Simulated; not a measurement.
PBE against PBE0 for CuS. Each level is taken at its own relaxed geometries (where no basis is named, def2-TZVP; DFT functionals carry a dispersion term only where D3 is named).

The structure compared is the lowest at PBE0 among those that both levels reach and that pass the checks made (modes over 15 cm⁻¹, clear bonding, no singlet with degenerate open orbitals and, where defined, T1 under 0.022 for singlets or 0.03 for open shells and <S²> within 0.1 of the pure value). Its geometry at PBE:

```xyz
2

Cu     0.0231     0.0432    -1.0297
S     -0.0231    -0.0432     1.0297
```
Charge 0, spin multiplicity 2.

```
quantity                              PBE  r2SCAN  B3LYP (VWN5)        PBE0
----------------------------------  -----  ------  ------------  ----------
quartet above doublet (kcal/mol)     37.9    36.1          43.0  (withheld)
mean S–Cu bond of the doublet (Å)   2.062   2.047         2.099  (withheld)
highest mode of the doublet (cm⁻¹)    414     424           381  (withheld)
```

### Question
Estimate the withheld PBE0 values from the levels shown.

### Answer

- quartet above doublet (kcal/mol), PBE0: 44.5
- mean S–Cu bond of the doublet (Å), PBE0: 2.084
- highest mode of the doublet (cm⁻¹), PBE0: 392

PBE − PBE0: quartet above doublet (kcal/mol) -6.6; mean S–Cu bond of the doublet (Å) -0.023; highest mode of the doublet (cm⁻¹) +22.

Energy differences are electronic, without zero-point terms. Open shells are unrestricted. The multiplicity alone is fixed; the levels may sit in different spatial states. CCSD(T) was run as well, but none of its ends passes the checks.

PBE0 is itself an approximate functional, so these are differences between two approximations. Differences are taken before rounding.
Like structures have the same bonds, angles within 12° and torsions within 30°; open shells and d-metal species must also agree within 0.045 Å and 12 % in the top mode, and such a diatomic may not be both longer by over 0.015 Å and stiffer by over 3 % at one level, to screen out the grossest mismatches of electronic state.
Bonds are judged by distance (1.2 times the sum of covalent radii, 1.32 for bridging hydrogen, 1.5 where pieces are held stiffly; atoms across a flat four-ring of two O, N, S or halogen bridges, and doubly bridged s-block atoms, are not joined).
